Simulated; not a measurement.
Reactions of CH₇BO₂Si (`CO[SiH2]BO`).

Program: an electronic-structure code. Geometries: PBE0-D4/def2-TZVP. ΔE: electronic, gas phase. CCSD(T)/CBS is the MP2 limit (def2-TZVPP, def2-QZVPP) plus CCSD(T) − MP2 in def2-TZVPP, frozen cores. This one scheme is used for every species. Functionals use def2-TZVPP. B3LYP here is the variant with VWN-RPA as its local correlation; programs differ in this. Elements past krypton have def2 core potentials. For Ge, Se, Te outer-core shells are correlated without core-valence functions, which leaves a few kJ/mol of doubt a bond. Scalar relativity is left out up to krypton. Each species was taken in one conformer, which may not be the lowest.

```json
{"reaction": "`CO[SiH2]BO` + `C[BH][AlH2]` → `CO[SiH2][BH][AlH2]` + `CBO`", "B3LYP-D4 (eV)": "-0.17", "B2PLYP (eV)": "-0.17", "ωB97X-V (eV)": "-0.16", "CCSD(T)/CBS(def2) (eV)": "-0.19"}
{"reaction": "`CO[SiH2]BO` + `CO[SiH2][AlH2]` → `OB[SiH2][AlH2]` + `CO[SiH2]OC`", "B3LYP-D4 (eV)": "-0.40", "B2PLYP (eV)": "-0.41", "ωB97X-V (eV)": "-0.38", "CCSD(T)/CBS(def2) (eV)": "-0.42"}
{"reaction": "`CO[SiH2]BO` + `F[SiH](F)S` → `CO[SiH2]S[SiH](F)F` + `BO`", "B3LYP-D4 (eV)": "-0.95", "B2PLYP (eV)": "-0.92", "ωB97X-V (eV)": "-0.93", "CCSD(T)/CBS(def2) (eV)": "-0.96"}
{"reaction": "`CO[SiH2]BO` + H₂Se → `CO[SiH2][SeH]` + `BO`", "B3LYP-D4 (eV)": "-0.82", "B2PLYP (eV)": "-0.86", "ωB97X-V (eV)": "-0.81", "CCSD(T)/CBS(def2) (eV)": "-0.87"}
{"reaction": "`CO[SiH2]BO` + `[OH][GeH]([F])[CH2]Cl` → `CO[SiH2]B(O)F` + `[OH][GeH2][CH2]Cl`", "B3LYP-D4 (eV)": "-0.79", "B2PLYP (eV)": "-0.77", "ωB97X-V (eV)": "-0.76", "CCSD(T)/CBS(def2) (eV)": "-0.78"}
{"reaction": "`CO[SiH2]BO` + `C#CO[SiH3]` → `CO[SiH2]O[SiH3]` + `C#CBO`", "B3LYP-D4 (eV)": "-2.95", "B2PLYP (eV)": "-3.04", "ωB97X-V (eV)": "-2.89", "CCSD(T)/CBS(def2) (eV)": "-3.08"}
{"reaction": "`CO[SiH2]BO` + `N[SiH2][TeH]` → `OB[TeH]` + `CO[SiH2][SiH2]N`", "B3LYP-D4 (eV)": "0.11", "B2PLYP (eV)": "0.12", "ωB97X-V (eV)": "0.12", "CCSD(T)/CBS(def2) (eV)": "0.13"}
{"reaction": "`CO[SiH2]BO` + H₂O → `OBO` + `CO[SiH3]`", "B3LYP-D4 (eV)": "-1.63", "B2PLYP (eV)": "-1.70", "ωB97X-V (eV)": "-1.61", "CCSD(T)/CBS(def2) (eV)": "-1.58"}
{"reaction": "`CO[SiH2]BO` + `O[SiH2][SiH3]` → `OBO[SiH2][SiH3]` + `CO[SiH3]`", "B3LYP-D4 (eV)": "-1.67", "B2PLYP (eV)": "-1.70", "ωB97X-V (eV)": "-1.64", "CCSD(T)/CBS(def2) (eV)": "-1.65"}
{"reaction": "`CO[SiH2]BO` + CH₃NH₂ → `CN[SiH2]OC` + `BO`", "B3LYP-D4 (eV)": "-0.90", "B2PLYP (eV)": "-0.91", "ωB97X-V (eV)": "-0.87", "CCSD(T)/CBS(def2) (eV)": "-0.90"}
```

Largest T1 diagnostic: 0.015, for `OB[SiH2][AlH2]`.

Wall times of runs on species here (3 to 14 atoms): PBE0-D4/def2-TZVPP single point (28 runs), 0.2 to 6.5 s each on 2 to 4 threads, plus one NVIDIA H100 GPU for 2 of the runs; wB97X-V/def2-TZVPP single point (28 runs), 0.5 to 17 s each on 2 to 4 threads, plus one NVIDIA H100 GPU for 2 of the runs; PBE0-D4/def2-TZVP relaxation (28 runs), 0.8 s to 2.4 min each on 2 to 4 threads, plus one NVIDIA H100 GPU for 2 of the runs; PBE0-D4/def2-TZVP vibrational analysis (20 runs), 0.8 s to 3.5 min each on 2 to 4 threads. They ran on various AMD EPYC, Arm Neoverse and Intel Xeon processors (where recorded). Some hosts and some GPUs were shared with other jobs. The program was a development build.
